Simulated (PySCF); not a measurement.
## Er(HCS2)3 at several levels of theory

Computed with PySCF 2.14.0 (density fitting, no spin-orbit coupling) at the geometry relaxed with TPSS:

```xyz
13
Er(HCS2)3 (singlet in the valence; each metal's 4f electrons, 11 of them, lie in its core potential, out of spins and levels)
Er    0.0000    0.0000    0.0000
S     2.3223   -0.6425    1.3851
S     2.3223    0.6425   -1.3851
C     3.0709    0.0000    0.0000
H     4.1749    0.0000    0.0000
S    -0.6048    2.3324    1.3851
S    -1.7175    1.6899   -1.3851
C    -1.5355    2.6595    0.0000
H    -2.0875    3.6156    0.0000
S    -1.7175   -1.6899    1.3851
S    -0.6047   -2.3324   -1.3851
C    -1.5354   -2.6595    0.0000
H    -2.0874   -3.6156    0.0000
```

```
    level                                                          basis    state  HOMO (eV)  gap (eV)  charge on Er1 (e)  population of f-type functions on Er1 (polarisation alone where 4f lies in the core)  dipole about the centre of mass (D)  largest force component (eV/Å)
     TPSS  Er lcecp-1-SVP with ECP57, S def2-SVP, C def2-SVP, H def2-SVP  singlet      -6.60      2.94               1.05                                                                                  0.03                                 0.00                            0.02
CAM-B3LYP                                                       the same  singlet      -8.60      6.84               0.91                                                                                  0.03                                 0.00                            0.53
   revPBE                                                       the same  singlet      -6.41      2.78               0.98                                                                                  0.03                                 0.00                            0.23
      PBE                                                       the same  singlet      -6.43      2.75               0.87                                                                                  0.03                                 0.01                            0.27
```

In the lcecp rows the 4f levels are missing from HOMO and gap, and the state counts the valence alone.

Charges are Mulliken's, which hang on the basis. The relaxation used the grid (50, 194), these runs (75, 302) or, all-electron (x2c bases, spin-free X2C Hamiltonian), (99, 590).

Q: What does TPSSh with Er lcecp-1-SVP with ECP57, S def2-SVP, C def2-SVP, H def2-SVP give here?

A: state singlet, HOMO (eV) -7.04, gap (eV) 3.67, charge on Er1 (e) 1.12, population of f-type functions on Er1 (polarisation alone where 4f lies in the core) 0.03, dipole about the centre of mass (D) 0.00, largest force component (eV/Å) 0.20. Time: 25 s on 4 threads of Intel(R) Xeon(R) Platinum 8375C CPU @ 2.90GHz (Ice Lake), with other jobs on the host, from an already converged density.

In the first row's basis the gap widens with exact exchange: 2.7 to 2.9 eV for PBE, revPBE, TPSS (none); 3.7 eV for TPSSh (a fixed share); 6.8 eV for CAM-B3LYP (rising or full at long range).

No frequency check is given that shows the relaxed geometry to be a minimum. An lcecp potential fixes the number of 4f electrons, so in runs with it no electron can move into or out of that shell.
